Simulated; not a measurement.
Reactions of `N[Si](O)([SiH3])Cl`.

Isolated molecules relaxed with PBE0-D4/def2-TZVP; ΔE leaves out vibrations. CBS: MP2 limit from def2 TZ/QZ plus the TZ coupled-cluster correction, frozen cores. This one scheme is used for every species. DFT in def2-TZVPP. B3LYP here is the variant with VWN-RPA as its local correlation; programs differ in this. Elements past krypton have def2 core potentials. For Br, Ga, In outer-core shells are correlated without core-valence functions, which leaves a few kJ/mol of doubt a bond. Scalar relativity is left out up to krypton. One conformer a species, not always the lowest.

| reaction | B3LYP-D4 (eV) | PBE0-D4 (eV) | B2PLYP (eV) |
| --- | --- | --- | --- |
| `N[Si](O)([SiH3])Cl` + CH₄ → `C[Si](N)([SiH3])Cl` + H₂O | 1.09 | 1.00 | 1.12 |
| `N[Si](O)([SiH3])Cl` + HCl → `O[Si]([SiH3])(Cl)Cl` + NH₃ | -0.45 | -0.47 | -0.44 |
| `N[Si](O)([SiH3])Cl` + `[OH][GaH][Br]` → `[SiH3][O][GaH][Br]` + `N[SiH](O)Cl` | -1.09 | -0.93 | -1.17 |
| `N[Si](O)([SiH3])Cl` + CH₃OH → `CO[Si](N)([SiH3])Cl` + H₂O | -0.10 | -0.07 | -0.06 |
| `N[Si](O)([SiH3])Cl` + CH₄ → `C[Si](N)(O)[SiH3]` + HCl | 1.21 | 1.18 | 1.22 |
| `N[Si](O)([SiH3])Cl` → `N[Si]Cl` + `O[SiH3]` | 1.41 | 1.65 | 1.33 |
| `N[Si](O)([SiH3])Cl` + H₂ → `N[SiH]([SiH3])Cl` + H₂O | 0.90 | 0.82 | 0.87 |
| `N[Si](O)([SiH3])Cl` + H–F → `O[Si](F)([SiH3])Cl` + NH₃ | -0.93 | -0.86 | -0.97 |
| `N[Si](O)([SiH3])Cl` + `C[NH][InH2]` → `C[N]([SiH3])[InH2]` + `N[SiH](O)Cl` | -0.62 | -0.53 | -0.70 |
| `N[Si](O)([SiH3])Cl` + `OC([SiH3])S` → `OC([SiH3])([SiH3])S` + `N[SiH](O)Cl` | -0.12 | -0.06 | -0.14 |

Question: Give the CCSD(T)/CBS values in the same order. (Best estimate.)

Answer: Computed: 1.03, -0.45, -1.13, -0.12, 1.18, 1.48, 0.86, -0.89, -0.73, -0.17 eV.

Largest T1 diagnostic: 0.016, for `C[NH][InH2]`.

Wall times of runs on species here (2 to 14 atoms): PBE0-D4/def2-TZVPP single point (23 runs), 0.05 to 5.5 s each on 2 to 4 threads, plus one NVIDIA H100 GPU for 2 of the runs; PBE0-D4/def2-TZVP vibrational analysis (20 runs), 0.15 s to 4 min each on 2 to 4 threads. They ran on various AMD EPYC, Arm Neoverse and Intel Xeon processors (where recorded). Some hosts and some GPUs were shared, so the times are rough. The program was a development build.
